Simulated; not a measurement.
The structure below was handed to an optimiser as a first guess. TiCl2(OH)2, start shape: square planar, trans Cl/O, Cl/O.

```xyz
7

Ti     0.3387     0.3387     0.0000
Cl     3.0423     0.3387     0.0000
Cl     0.3387     3.0423     0.0000
O     -1.9935     0.3387     0.0000
H     -2.4034     0.3387    -0.8791
O      0.3387    -1.9935     0.0000
H      0.3387    -2.4034     0.8791
```
Charge 0, spin multiplicity 1.

Method: PBE0/def2-TZVP, restricted as run.

After 21 energy evaluations the energy has fallen by 803.6 kJ/mol and the intended bonds are there, in a shape that is tetrahedral. The end point (C2v): minimum.

Final geometry:
Bond lengths (Å): Ti1–Cl2 2.199, Ti1–Cl3 2.199, Ti1–O4 1.768, Ti1–O6 1.768, O4–H5 0.960, O6–H7 0.960; angles (°): Cl2–Ti1–Cl3 107.7, Cl2–Ti1–O4 110.4, Cl2–Ti1–O6 110.4, Cl3–Ti1–O4 110.4, Cl3–Ti1–O6 110.4, O4–Ti1–O6 107.4, Ti1–O4–H5 133.5, Ti1–O6–H7 133.5.

Bonds are judged by distance (1.2 times the sum of covalent radii, 1.32 for bridging hydrogen, 1.5 where pieces are held stiffly; atoms across a flat four-ring of two O, N, S or halogen bridges, and doubly bridged s-block atoms, are not joined).
